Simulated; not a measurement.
Reactions of ClH$_{5}$InNOSi (`[NH2][In]([Cl])[O][SiH3]`).

Calculated with an electronic-structure code (gas phase, PBE0-D4/def2-TZVP geometries, no zero-point term in ΔE). CCSD(T)/CBS adds triple-zeta CCSD(T) − MP2 to the extrapolated MP2 energy (def2 sets, frozen cores). This one scheme is used for every species. DFT in def2-TZVPP. B3LYP here is the variant with VWN-RPA as its local correlation; programs differ in this. def2 core potentials past Kr. For In outer-core shells are correlated without core-valence functions, which leaves a few kJ/mol of doubt a bond. One conformer a species, not always the lowest.

| reaction | CCSD(T)/CBS(def2) (kJ/mol) |
| --- | --- |
| `[NH2][In]([Cl])[O][SiH3]` + H₂ → `[NH2][InH][Cl]` + `O[SiH3]` | 23 |
| `[NH2][In]([Cl])[O][SiH3]` + CH₄ → `[CH3][In]([NH2])[O][SiH3]` + HCl | ? |
| `[NH2][In]([Cl])[O][SiH3]` + NH₃ → `[NH2][In]([NH2])[Cl]` + `O[SiH3]` | 37 |
| `[NH2][In]([Cl])[O][SiH3]` + H₂S → `[SiH3][O][In]([SH])[Cl]` + NH₃ | -78 |

Q: Fill in the missing values. (Best estimate.)

A: The calculation gave: `[NH2][In]([Cl])[O][SiH3]` + CH₄ → `[CH3][In]([NH2])[O][SiH3]` + HCl: +124.0 kJ/mol.

Largest T1 diagnostic: 0.014, for `[NH2][In]([Cl])[O][SiH3]`.

Wall-clock times of runs on species here: PBE0-D4/def2-TZVP vibrational analysis (10 runs), 0.15 s to 3.5 min each. They ran on 2 to 4 threads of various AMD EPYC and Arm Neoverse processors (where recorded), plus one NVIDIA H100 GPU for one of the runs. Some shared hosts and GPUs; development build.
